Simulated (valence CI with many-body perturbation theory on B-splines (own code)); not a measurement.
**Ladder of approximations for Cn⁶²⁺**

Computed by configuration interaction combined with many-body perturbation theory (CI+MBPT): four valence electrons over a frozen Dirac-Fock core [Kr] 4d10, a basis of 8 s, 8 p, 9 d, 9 f, 6 g, 3 h, 2 i functions for each j, with the one-electron correlation potential Σ1, the two-electron term Σ2, the three-electron term Σ3, Breit, model QED; selected CI, second order for the rest, scaled by the run's own slope (own B-spline code, finite nucleus).

The last digits are not significant, and no measured levels were compared; by estimate large intervals hold to a few tenths of a per cent, small ones and those within an open d or f shell to about a per cent. Only levels of the ground parity were solved; by the run's estimate the other parity begins above the list, which can be wrong where configurations are misplaced. The start configuration was taken from a lighter ion of the sequence.

Each rung adds one term. CI alone is the Dirac-Coulomb CI over the frozen core; QED comes last and gives the full result, which names the levels. Energies are above (4f5/2^4) J=4 on the same rung, in cm⁻¹.

Levels are named by their leading jj configuration (3d3/2^4 stands for four electrons in 3d with j = 3/2), which in mixed levels can hold well under half, so a name can repeat and another be missing. Letters in brackets count levels of one name in rising energy.

| Level | CI alone |
| --- | --- |
| (4f5/2^4) J=2 | 58294 |
| (4f5/2^4) J=0 | 191955 |
| (4f5/2^3 4f7/2) J=5 [a] | 318199 |
| (4f5/2^3 4f7/2) J=4 [a] | 350280 |
| (4f5/2^3 4f7/2) J=1 [a] | 363599 |
| (4f5/2^3 4f7/2) J=6 [a] | 380049 |
| (4f5/2^3 4f7/2) J=7 | 389514 |
| (4f5/2^3 4f7/2) J=3 [a] | 382894 |
| (4f5/2^3 4f7/2) J=8 | 396585 |
| (4f5/2^3 4f7/2) J=2 [a] | 386925 |
| (4f5/2^3 4f7/2) J=3 [b] | 395183 |
| (4f5/2^3 4f7/2) J=2 [b] | 412761 |
| (4f5/2^3 4f7/2) J=5 [b] | 440247 |
| (4f5/2^3 4f7/2) J=4 [b] | 475078 |
| (4f5/2^3 4f7/2) J=1 [b] | 498196 |
| (4f5/2^3 4f7/2) J=6 [b] | 539998 |

Problem. What do these energies become with core correlation, Breit and QED?

Solution. (4f5/2^4) J=2 58926 (+633); (4f5/2^4) J=0 192596 (+641); (4f5/2^3 4f7/2) J=5 [a] 315229 (-2970); (4f5/2^3 4f7/2) J=4 [a] 347608 (-2673); (4f5/2^3 4f7/2) J=1 [a] 364008 (+409); (4f5/2^3 4f7/2) J=6 [a] 370432 (-9617); (4f5/2^3 4f7/2) J=7 376494 (-13020); (4f5/2^3 4f7/2) J=3 [a] 379804 (-3090); (4f5/2^3 4f7/2) J=8 380574 (-16010); (4f5/2^3 4f7/2) J=2 [a] 384289 (-2636); (4f5/2^3 4f7/2) J=3 [b] 392828 (-2355); (4f5/2^3 4f7/2) J=2 [b] 408848 (-3913); (4f5/2^3 4f7/2) J=5 [b] 430744 (-9504); (4f5/2^3 4f7/2) J=4 [b] 466720 (-8358); (4f5/2^3 4f7/2) J=1 [b] 496503 (-1694); (4f5/2^3 4f7/2) J=6 [b] 526595 (-13403).

Problem. How does the ionisation energy move along the ladder, and which term matters most?

Solution. CI alone 4033.8, + Σ1 4037.8, + Σ2 4049.8, + Σ3 4049.8, + Breit 4047.1, + QED 4047.5 eV. The largest step is Σ2, 11.9 eV.

The run behind this took 3.3 min of wall time on one thread of Intel Xeon at 2.3 GHz. The host was shared with other jobs, which can slow a run.
